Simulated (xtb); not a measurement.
xtb input (GFN-FF):

```bash
xtb mol.xyz --gfnff --opt tight --chrg 1 --uhf 0
```
mol.xyz:
```
2

Hg    -0.00000000    -0.00000000    -0.39797072
Cl     0.00000000     0.00000000     1.87280339
```

End of the output:

```
         :::::::::::::::::::::::::::::::::::::::::::::::::::::
         ::                     SUMMARY                     ::
         :::::::::::::::::::::::::::::::::::::::::::::::::::::
         :: total energy               1.383187890691 Eh    ::
         :: gradient norm              0.000004879496 Eh/a0 ::
         ::.................................................::
         :: bond energy               -0.016980528786 Eh    ::
         :: angle energy               0.000000000000 Eh    ::
         :: torsion energy             0.000000000000 Eh    ::
         :: repulsion energy           0.000297447121 Eh    ::
         :: electrostat energy         1.400417089845 Eh    ::
         :: dispersion energy         -0.000546117489 Eh    ::
         :: HB energy                  0.000000000000 Eh    ::
         :: XB energy                  0.000000000000 Eh    ::
         :: bonded atm energy          0.000000000000 Eh    ::
         :: external energy            0.000000000000 Eh    ::
         :: add. restraining           0.000000000000 Eh    ::
         :: total charge               1.000000000000 e     ::
         :::::::::::::::::::::::::::::::::::::::::::::::::::::

           -------------------------------------------------
          |                Property Printout                |
           -------------------------------------------------

molecular dipole:
                 x           y           z       tot (Debye)
 q only:        0.000       0.000       1.537       3.906
           -------------------------------------------------
          |                Geometry Summary                 |
           -------------------------------------------------

      molecular mass/u    :      236.0521046
   center of mass at/Å    :        0.0000000       0.0000000      -0.1597674
  moments of inertia/u·Å² :        0.0000000E+00   0.1981868E+03   0.1981868E+03
rotational constants/cm⁻¹ :             Infinity   0.8505930E-01   0.8505930E-01

optimized geometry written to: xtbopt.xyz

           -------------------------------------------------
          | TOTAL ENERGY                1.383187890691 Eh   |
          | GRADIENT NORM               0.000004879496 Eh/α |
           -------------------------------------------------
########################################################################
[WARNING] Runtime exception occurred
-1- gfnff_setup: Could not read topology file.
########################################################################

------------------------------------------------------------------------
------------------------------------------------------------------------
 total:
 SCF:
 ANC optimizer:
```
